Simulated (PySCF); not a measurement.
Family: H-ended aluminium nitride flakes. Isolated molecules, 0 K electronic values unless said otherwise. Each species was relaxed from one start; no search for lower structures was made at this level. Strings in code marks are SMILES.

The numbers are results of B3LYP-D3(BJ)/def2-SVP (PySCF), not measurements. All candidates: neutral, multiplicity 1. B3LYP has the VWN-RPA correlation part, as in Gaussian. Delta-SCF ions had no search for a lower state. 

```yaml
LUMO: -0.89 eV
vertical ionisation energy (Delta-SCF): 8.00 eV
HOMO: -6.55 eV
```

Task: Name which member has these values.
(A) aluminium nitride flake of 1 rings (benzene shape) `[NH]1[AlH][NH][AlH][NH][AlH]1`
(B) aluminium nitride flake of 2 rings (naphthalene shape) `[NH]1[AlH][NH][Al]2[NH][AlH][NH][AlH][N]2[AlH]1`
(C) aluminium nitride flake of 4 rings (pyrene shape) `[NH]1[AlH][N]2[AlH][NH][Al]3[NH][AlH][NH][Al]4[NH][AlH][N]([AlH]1)[Al]2[N]34`

Result: C, aluminium nitride flake of 4 rings (pyrene shape) `[NH]1[AlH][N]2[AlH][NH][Al]3[NH][AlH][NH][Al]4[NH][AlH][N]([AlH]1)[Al]2[N]34`. The others give aluminium nitride flake of 1 rings (benzene shape) `[NH]1[AlH][NH][AlH][NH][AlH]1`: -0.14 eV, 8.90 eV, -6.88 eV; aluminium nitride flake of 2 rings (naphthalene shape) `[NH]1[AlH][NH][Al]2[NH][AlH][NH][AlH][N]2[AlH]1`: -0.56 eV, 8.29 eV, -6.64 eV
